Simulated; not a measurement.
Values are calculated unless marked as measured or tabulated.
Question: All-electron atom: Ra XIX in [Xe] 4f14 5d2. Code: a radial shooting solver on a logarithmic mesh with Libxc functionals. Model: scalar-relativistic Kohn-Sham, exchange-only PBE, spin-polarised, spherical densities, finite nucleus; open shells are filled with parallel spins first (spin-orbit coupling, left out, can overturn this in heavy ions); Fermi nuclear charge, rms radius 5.7211 fm. Some entries of the table are withheld. Estimate them.

orbital,occ.,eigenvalue (hartree),<r> (bohr),r(max) (bohr)
1s up,1,-3840.327,0.01457,0.008785
1s down,1,-3840.326,0.01457,0.008785
2s up,1,-717.1834,0.06120,0.05166
2s down,1,-717.1662,0.06120,0.05166
2p up,3,-606.8231,0.05639,0.04364
2p down,3,-606.8086,0.05639,0.04363
3s up,1,-188.0825,0.1578,0.1459
3s down,1,-188.0753,0.1578,0.1459
3p up,3,-157.0545,0.1610,0.1475
3p down,3,-157.0465,0.1610,0.1475
3d up,5,-128.2375,0.1462,0.1203
3d down,5,-128.2245,0.1462,0.1203
4s up,1,-56.14829,0.3431,0.3255
4s down,1,-56.13198,0.3431,0.3255
4p up,3,-45.95766,0.3674,0.3456
4p down,3,-45.94198,0.3673,0.3457
4d up,5,-35.06405,0.3818,0.3491
4d down,5,-35.04506,0.3817,0.3492
4f up,7,-23.29223,(1),(2)
4f down,7,-23.27028,(3),(4)
5s up,1,-21.48590,0.7034,0.6762
5s down,1,-21.38296,0.7019,0.6748
5p up,3,-18.18421,0.7726,0.7412
5p down,3,-18.06634,0.7715,0.7396
5d up,2,-14.41411,0.8628,0.8204
5d down,0,-14.29053,0.8630,0.8190

Answer: 
(1) 4f up <r> (bohr): 0.3817
(2) 4f up r(max) (bohr): 0.3060
(3) 4f down <r> (bohr): 0.3812
(4) 4f down r(max) (bohr): 0.3060

Timing: the calculation behind this needed 0.32 s of wall time on one thread of Arm Neoverse N1. The host was shared, so the time is rough.
